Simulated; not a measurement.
The numbers below are computed, except where a source is named.
Ionisation ladder of bismuth, from Bi XLV to Bi LXVI. Each ion is in the ground configuration listed by NIST, and IE = E(next ion) - E(this ion). Code: a radial shooting solver on a logarithmic mesh with Libxc functionals. Model: non-relativistic Kohn-Sham, LDA (Slater exchange, Perdew-Wang correlation), spin-unpolarised, spherical densities, point nucleus; relativity is left out, which matters for an element this heavy.

species        configuration  IE, Delta-SCF (eV)  <r> HOMO (bohr)  IE, NIST (eV)       kind  error (eV)
Bi XLV              [Kr] 4d3              2231.3            0.358           2253     theory       -21.7
Bi XLVI             [Kr] 4d2              2295.8            0.356           2321     theory       -25.2
Bi XLVII            [Kr] 4d1              2360.9            0.354           2385     theory       -24.1
Bi XLVIII               [Kr]              2604.3            0.366           2641     theory       -36.7
Bi XLIX    [Ar] 3d10 4s2 4p5              2667.7            0.364           2703     theory       -35.3
Bi L       [Ar] 3d10 4s2 4p4              2731.3            0.362           2771     theory       -39.7
Bi LI      [Ar] 3d10 4s2 4p3              2795.1            0.360           2835     theory       -39.9
Bi LII     [Ar] 3d10 4s2 4p2              2859.0            0.359           3078     theory      -219.0
Bi LIII    [Ar] 3d10 4s2 4p1              2922.8            0.357           3151     theory      -228.2
Bi LIV         [Ar] 3d10 4s2              3084.3            0.361           3329     theory      -244.7
Bi LV          [Ar] 3d10 4s1              3144.9            0.359           3402  semi-emp.      -256.9
Bi LVI             [Ar] 3d10              5623.0            0.154           5599     theory       +24.0
Bi LVII             [Ar] 3d9              5772.0            0.153           5740     theory       +32.0
Bi LVIII            [Ar] 3d8              5922.4            0.152           5892     theory       +30.4
Bi LIX              [Ar] 3d7              6074.2            0.151           6054     theory       +20.2
Bi LX               [Ar] 3d6              6227.3            0.150           6208     theory       +19.3
Bi LXI              [Ar] 3d5              6381.8            0.150           6358     theory       +23.8
Bi LXII             [Ar] 3d4              6537.6            0.149           6648     theory      -110.4
Bi LXIII            [Ar] 3d3              6694.7            0.148           6804     theory      -109.3
Bi LXIV             [Ar] 3d2              6853.0            0.147           6977     theory      -124.0
Bi LXV              [Ar] 3d1              7012.5            0.146           7137     theory      -124.5
Bi LXVI                 [Ar]              7436.8            0.169           7580     theory      -143.2

Reference values: NIST Atomic Spectra Database (exp. = measured, semi-emp. = semi-empirical, theory = theoretical value adopted there). Errors are taken from the NIST values before rounding. The ionisation energy per charge of the ion left behind rises most, in proportion, at Bi LVI ([Ar] 3d10), from 57.181 to 100.41 eV. Relativity is left out here, which matters for elements this heavy. Spin polarisation and multiplet splitting are left out, so open shells lie too high by an amount that depends on their filling.

Beside tabulated values, note that spin-unpolarised runs miss the spin-polarisation part of the exchange energy of open shells.

Timing: 23 timed runs behind this took 0.05 to 0.09 s of wall time each (median 0.06 s), on one thread (processor not recorded).
